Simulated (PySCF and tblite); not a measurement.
Results of a calculation; reference values are marked as such.
C7H15B, numbered as in [CH3:1][CH2:2][B:3]1[CH2:4][CH2:5][CH2:6][CH2:7][CH2:8]1.

Conformers came from 90 starts (ETKDG and KDG, UFF, GFN2-xTB); geometries are PBE0-D3(BJ)/def2-SVP. Weights use B3LYP-D3(BJ)/def2-SVPD (IEF-PCM, chloroform) energies plus GFN2-xTB zero-point and thermal terms (modes under about 100 cm⁻¹ blended into free rotors). Symmetry numbers and mirror images are counted. Conformers within 3 kcal/mol (GFN2-xTB free energy) were kept, 6 at most. GIAO shieldings: PBE0/pcSseg-1 (IEF-PCM, chloroform). Shifts are against TMS (¹H), TMS (¹³C), BF3·OEt2 (¹¹B) at the same level. Codes: tblite and PySCF.

Torsions listed: C1–C2–B3–C4. The 6-ring runs over atoms 3–4–5–6–7–8. Of a mirror pair one member is shown.

| conformer | shape | symmetry | E(GFN2) kcal/mol | E(DFT) kcal/mol |
| --- | --- | --- | --- | --- |
| 1 | 6-ring flattened chair (ring torsions 42, -60, 59, -41, 25, -26°); 162° | C1 (pair) | 0.00 | 0.00 |
| 2 | 6-ring flattened chair (ring torsions -41, 59, -60, 41, -24, 24°); 91° | Cs | 0.34 | 0.53 |
| 3 | 6-ring twist-boat (ring torsions -56, 36, 21, -57, 36, 19°); 10° | C1 (pair) | 2.91 | 3.55 |

How much do the weights at 298.15 K and the averaged shift of C2 depend on how the conformers are weighted?


| weighting | 1 (%) | 2 (%) | 3 (%) | δ (ppm) | rms dipole (D) |
| --- | --- | --- | --- | --- | --- |
| DFT energy with thermal terms, symmetry and mirror images (full scheme) | 87 | 13 | 0 | 24.5 | 0.11 |
| DFT energy with symmetry and mirror images | 83 | 17 | 0 | 24.4 | 0.11 |
| bare DFT energy | 71 | 29 | 0 | 24.0 | 0.12 |
| GFN2-xTB energy with symmetry and mirror images | 77 | 22 | 1 | 24.2 | 0.11 |
| GFN2-xTB free energy | 82 | 17 | 1 | 24.4 | 0.11 |
| leading conformer alone | 100 | 0 | 0 | 25.0 | 0.10 |
| equal weights | 33 | 33 | 33 | 23.6 | 0.11 |
| full scheme, search stopped after three starts | 87 | 13 | 0 | 24.5 | 0.11 |

The largest departure from the full scheme, 0.9 ppm, comes with: equal weights.

Timing: the run behind this (23 atoms in its input) took 23 min of wall time on one thread of Intel Xeon at 2.5 GHz. The host was shared, so the time is rough.
